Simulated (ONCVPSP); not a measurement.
Cm: ONCV pseudisation with PBE, scalar-relativistic reference atom.

```
Element                 : curium (Cm)
Generator               : ONCVPSP 4.0.1
Type                    : optimised norm-conserving Vanderbilt (ONCV)
Functional              : PBE
Relativity              : scalar-relativistic
Frozen core             : [Xe] 4f14 5d10
Valence charge          : 18
Reference configuration : 5f7 6s2 6p6 6d2 7s1
Partial waves           : 6s+7s: rc 2.20 bohr, ncon 4, nbas 8, qcut 5.6 1/bohr, 2 projectors; 6p: rc 2.55 bohr, ncon 4, nbas 8, qcut 6.4 1/bohr, 1 projector; 6d: rc 2.55 bohr, ncon 3, nbas 6, qcut 3.4 1/bohr, 2 projectors, debl 1.9 Ha; 5f: rc 1.55 bohr, ncon 3, nbas 8, qcut 9.1 1/bohr, 3 projectors, debl 1.7 Ha
Local potential         : polynomial inside 1.35 bohr (lpopt 5, dvloc0 0 Ha)
Core correction         : none
```

* Cutoffs needed: 38 Ha and 62 Ha (the cutoffs (Ha) at which the residual kinetic energy of the hardest occupied pseudo-wave falls to 1 and 0.1 mHa per electron)
* Ghost test: ghosts flagged at negative energy: s at -48.1 eV, p at -9.5 eV; GHOST(+) flagged for d at 150.3 eV; a true bound ghost makes a file unfit for plane-wave use
* Largest excitation error: -6.6 meV (all-electron minus pseudo) for 5f7 6s2 6p6 6d1 7s0, out of 4 test configurations

Time and hardware: the ONCVPSP run behind this took 8.7 s of wall time on one thread (processor not recorded).
